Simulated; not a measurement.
Computed with an electronic-structure code on PBE0-D4/def2-TZVP structures; ΔE is electronic, products minus reactants. CBS: MP2 limit from def2 TZ/QZ plus the TZ coupled-cluster correction, frozen cores. Functionals use def2-TZVPP. B3LYP here is the variant with VWN-RPA as its local correlation; programs differ in this. Each species was taken in one conformer, which may not be the lowest.

`C=CC(=C)[SiH3]` → `C#C[SiH2]CC`  (isomerisation)

CCSD(T)/CBS gives +1.6 kJ/mol.

**Question.** Another level gave 0.0 kJ/mol. Which?
A. B3LYP/def2-TZVPP
B. CCSD/def2-TZVPP
C. B3LYP-D4/def2-TZVPP
D. MP2/def2-TZVPP

**Answer.** B. CCSD/def2-TZVPP 0.0, B3LYP-D4 15.7, MP2/def2-TZVPP -9.5, B3LYP 10.8 kJ/mol.

Largest T1 diagnostic among the species: 0.012.

From PBE to PBE0 (25 % exact exchange), in def2-TZVPP and without D4, ΔE moves by −3.8 kJ/mol. The D4 term adds +4.9 kJ/mol with B3LYP and +2.4 kJ/mol with PBE0; it sums over pairs of atoms, weighted by their polarisabilities, and B3LYP, whose exchange is more repulsive, gets the larger term.

CCSD(T)/CBS has its own doubt, a few kJ/mol and more with outer-core shells, so smaller differences from it don't rank the levels.

Wall times of runs on species here (13 atoms): PBE0-D4/def2-TZVPP single point (2 runs), 2.7 to 3.1 s each; CCSD(T)/def2-TZVPP single point (2 runs), 2.7 to 3.2 min each. They ran on 4 threads of Arm Neoverse V2. The hosts were shared, so the times are rough. The program was a development build.
